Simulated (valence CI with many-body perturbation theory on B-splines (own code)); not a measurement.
Energy levels of Fl⁹⁺

Method: valence CI with perturbative core correlation (CI+MBPT): five valence electrons over a frozen Dirac-Fock core [Rn] 5f14, radial functions for each j: 7 s, 7 p, 8 d, 6 f, 4 g, 1 h, with the one-electron correlation potential Σ1 (screened to all orders), the two-electron term Σ2, the three-electron term Σ3, Breit, model QED; selected single and double excitations, second order for the rest, scaled by the run's own slope (own B-spline code, finite nucleus).

No measured levels were compared; by estimate terms of the open shell hold to 2 to 4 % of their energy, and close levels can change places. Among the levels kept, up to 1400 cm⁻¹ of a level comes from second order outside the variational space, and about a tenth of that is noise between levels of different J, which matters for small intervals. Excitations out of the core, of the other parity, are not computed and may begin above about 41.2 eV (a cautious bound); beyond it only levels of the ground parity were kept, without lifetimes. The start configuration was taken from a lighter ion of the sequence.

Levels 1 to 45 of 145, with energies above the lowest level, (6d3/2^4 6d5/2) J=5/2. "Leading %" is the weight of the configuration and term that name the level; weights of strongly mixed levels are sums over their largest components and can fall short. In the jj column 3d3/2^4 stands for four electrons in 3d with j = 3/2. Lifetimes count E1, E2, E3, M1 and M2 decay at the calculated energies, and are blank where another channel may lead or the interval is too uncertain; long ones can be off by a factor of two.

```csv
No.,Configuration,Term,J,E (cm⁻¹),Leading %,Second component,g,Lifetime,Leading jj
1,6d5,4P,5/2,0.0,28,20 % 6d5 2D,1.381,,6d3/2^4 6d5/2 (90 %)
2,6d5,6S,5/2,32213,38,23 % 6d5 2F,1.331,790 μs,6d3/2^3 6d5/2^2 (85 %)
3,6d5,4G,7/2,44854,35,22 % 6d5 4D,1.169,1.34 ms,6d3/2^3 6d5/2^2 (97 %)
4,6d5,4D,3/2,45824,42,30 % 6d5 4P,1.205,561 μs,6d3/2^3 6d5/2^2 (96 %)
5,6d5,2H,11/2,48431,40,38 % 6d5 4G,1.123,,6d3/2^3 6d5/2^2 (97 %)
6,6d5,4G,9/2,51714,34,27 % 6d5 2G,1.148,147 ms,6d3/2^3 6d5/2^2 (94 %)
7,6d5,4D,5/2,53157,33,26 % 6d5 2D,1.148,7.06 ms,6d3/2^3 6d5/2^2 (88 %)
8,6d5,4P,1/2,54419,44,25 % 6d5 2S,1.802,58.1 ms,6d3/2^3 6d5/2^2 (83 %)
9,6d5,2F,7/2,59437,38,31 % 6d5 2G,1.081,22.9 ms,6d3/2^3 6d5/2^2 (94 %)
10,6d5,2D,3/2,72049,56,23 % 6d5 4F,0.793,2.95 ms,6d3/2^3 6d5/2^2 (79 %)
11,6d5,2D,5/2,76981,30,27 % 6d5 6S,1.284,296 μs,6d3/2^2 6d5/2^3 (83 %)
12,6d5,4D,7/2,84667,51,38 % 6d5 4G,1.221,584 μs,6d3/2^2 6d5/2^3 (96 %)
13,6d5,2I,11/2,87591,51,46 % 6d5 4G,1.088,834 μs,6d3/2^2 6d5/2^3 (97 %)
14,6d5,4G,9/2,88353,56,37 % 6d5 2G,1.150,866 μs,6d3/2^2 6d5/2^3 (93 %)
15,6d5,4D,1/2,89062,73,14 % 6d5 2S,0.555,478 μs,6d3/2^2 6d5/2^3 (92 %)
16,6d5,4P,3/2,92637,50,34 % 6d5 4F,1.169,288 μs,6d3/2^2 6d5/2^3 (94 %)
17,6d5,2F,5/2,93447,42,26 % 6d5 4D,1.002,561 μs,6d3/2^2 6d5/2^3 (92 %)
18,6d5,2I,13/2,94216,99,,1.076,3.81 ms,6d3/2^2 6d5/2^3 (99 %)
19,6d5,2G,7/2,101330,56,36 % 6d5 2F,1.001,1.53 ms,6d3/2^2 6d5/2^3 (96 %)
20,6d5,2H,9/2,101510,51,47 % 6d5 4F,1.113,394 μs,6d3/2^2 6d5/2^3 (98 %)
21,6d5,4F,5/2,102980,63,23 % 6d5 2D,1.049,418 μs,6d3/2^2 6d5/2^3 (95 %)
22,6d4.7s,4P,1/2,104370,44,29 % 6d4.7s 6D,2.497,325 μs,6d3/2^4 7s (84 %)
23,6d5,2D,3/2,105410,86,6 % 6d5 4D,0.855,925 μs,6d3/2^2 6d5/2^3 (78 %)
24,6d5,4P,1/2,108860,34,32 % 6d5 2P,1.831,485 μs,6d3/2^2 6d5/2^3 (72 %)
25,6d5,2G,7/2,110040,43,33 % 6d5 2F,1.047,723 μs,6d3/2^2 6d5/2^3 (91 %)
26,6d5,2G,9/2,118680,74,13 % 6d5 2H,1.107,1.14 ms,6d3/2^2 6d5/2^3 (92 %)
27,6d5,4P,5/2,129040,30,18 % 6d5 2D,1.296,202 μs,6d3/2 6d5/2^4 (70 %)
28,6d5,2P,3/2,130500,66,25 % 6d5 2D,1.190,743 μs,6d3/2^2 6d5/2^3 (88 %)
29,6d5,2D,5/2,135030,52,27 % 6d5 2F,1.120,307 μs,6d3/2^2 6d5/2^3 (62 %)
30,6d4.7s,6D,3/2,135070,62,27 % 6d4.7s 4P,1.741,266 μs,6d3/2^3 6d5/2 7s (86 %)
31,6d5,2F,7/2,138870,30,28 % 6d5 4F,1.188,245 μs,6d3/2 6d5/2^4 (95 %)
32,6d5,2D,3/2,140820,27,27 % 6d5 4D,1.011,203 μs,6d3/2 6d5/2^4 (89 %)
33,6d5,2H,11/2,143020,57,26 % 6d5 2I,1.074,293 μs,6d3/2 6d5/2^4 (97 %)
34,6d5,2G,9/2,147910,54,17 % 6d5 2H,1.118,344 μs,6d3/2 6d5/2^4 (90 %)
35,6d4.7s,6D,5/2,148530,55,12 % 6d4.7s 4D,1.472,241 μs,6d3/2^3 6d5/2 7s (74 %)
36,6d4.7s,2P,1/2,151250,36,31 % 6d4.7s 4D,1.199,70.6 μs,6d3/2^3 6d5/2 7s (82 %)
37,6d5,2D,5/2,152060,64,20 % 6d5 2F,1.121,308 μs,6d3/2 6d5/2^4 (80 %)
38,6d4.7s,6D,7/2,152090,22,20 % 6d4.7s 4F,1.180,260 μs,6d3/2^3 6d5/2 7s (67 %)
39,6d4.7s,4F,9/2,153050,33,18 % 6d4.7s 6D,1.245,143 μs,6d3/2^3 6d5/2 7s (87 %)
40,6d5,2G,7/2,154300,42,25 % 6d5 2F,1.074,305 μs,6d3/2 6d5/2^4 (71 %)
41,6d5,2P,1/2,161510,57,28 % 6d5 2S,1.192,307 μs,6d3/2 6d5/2^4 (80 %)
42,6d4.7s,4H,7/2,161860,29,16 % 6d4.7s 2G,1.016,120 μs,6d3/2^3 6d5/2 7s (85 %)
43,6d4.7s,4D,3/2,163880,34,25 % 6d4.7s 4F,0.963,104 μs,6d3/2^3 6d5/2 7s (86 %)
44,6d4.7s,4G,5/2,167130,32,13 % 6d4.7s 2F,0.927,111 μs,6d3/2^3 6d5/2 7s (86 %)
45,6d5,2D,3/2,176880,70,15 % 6d5 2P,0.872,210 μs,6d3/2 6d5/2^4 (87 %)
```

Where two levels of one J and parity lie close, their mixing, g and order are uncertain.

The ionisation energy to 6d4 3P_0 of the next ion comes out as 137.59 eV. All 145 levels together are meant to be complete up to 332690 cm⁻¹.

Time and hardware: the calculation behind this took 22 min of wall time on one thread of Intel Xeon at 2.3 GHz. The host was shared with other jobs.
